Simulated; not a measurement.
The gradient vanishes at this geometry of Al2H2 (point group C2v).

```xyz
4

Al    -0.2554    -0.3324    -1.2308
Al    -0.2554    -0.3324     1.2308
H      1.0969    -0.3139     0.0000
H     -0.5860     0.9789     0.0000
```
Charge 0, spin multiplicity 1.

### Question
Is this stationary point a minimum or a saddle point for PBE/def2-TZVP, restricted? Give the evidence from the Hessian.

### Answer
Minimum. Modes (cm⁻¹): 296, 838, 925, 984, 1243, 1338.
